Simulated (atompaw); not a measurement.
**Pseudopotential generation for As: PAW (atompaw), LDA (PW92), scalar-relativistic.**

* Element: arsenic (As)
* Generator: atompaw 4.2.0.5
* Type: PAW
* Functional: LDA (PW92)
* Relativity: scalar-relativistic
* Frozen core: [Ar]
* Valence charge: 15
* Reference configuration: 3d10 4s2 4p1 (charge +2)
* Partial waves: 4s (bound); 4s channel at -1.95 Ry; 4p (bound); 4p channel at 1.2 Ry; 3d (bound); 3d channel at -3.7 Ry
* Local potential: troulliermartins scheme with l = 3 at 0.5 Ry, radius 1.65 bohr
* Core correction: smooth core density matched at 1.15 bohr
* Augmentation charge: sinc compensation charge, radius 1.70 bohr; PAW radius 1.80 bohr; waves and projectors: bloechl

Does the generator finish with these settings?

No. atompaw 4.2.0.5 stopped with "atompaw: The overlap operator has at least one negative eigenvalue!": the overlap operator built from these waves and projectors is not positive definite.

Cost: the atompaw run behind this lasted 3.1 s of wall time on one thread (processor not recorded).
